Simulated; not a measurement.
Species: Np LI. Configuration: [Kr] 4d7. All-electron calculation, scalar-relativistic Kohn-Sham, exchange-only LDA, spin-polarised, spherical densities, point nucleus; open shells are filled with parallel spins first (spin-orbit coupling, left out, can overturn this in heavy ions). Program: a radial shooting solver on a logarithmic mesh with Libxc functionals.

Normalised radial functions P(r) = r R(r), r in bohr:

```
   r/bohr * 4p up (the largest magnitude, 2.04, reaches the edge; | marks zero)
0.0005383                             *
0.0006843                             *
0.0008699                             *
 0.001106                             *
 0.001395                             *
 0.001773                             *
 0.002254                             |*
 0.002865                             |*
 0.003642                             |*
  0.00463                             | *
 0.005839                             |  *
 0.007423                             |   *
 0.009437                             |    *
    0.012                             |      *
  0.01525                             |        *
  0.01939                             |          *
  0.02445                             |           *
  0.03108                             |            *
  0.03951                             |         *
  0.05023                             |    *
  0.06386                          *  |
  0.08118                 *           |
   0.1032            *                |
   0.1301              *              |
   0.1654                          *  |
   0.2103                             |             *
   0.2674                             |                          *
   0.3399                             |                          *
   0.4321                             |                 *
   0.5449                             |      *
   0.6927                             | *
   0.8806                             *
```

4p up: eigenvalue -3242.5 eV, 2 radial nodes at r = 0.0594, 0.174 bohr, <r> = 0.309 bohr, 90 % of the charge inside 0.441 bohr.

Cost: the run behind this took 0.2 s of wall time on one thread (processor not recorded).
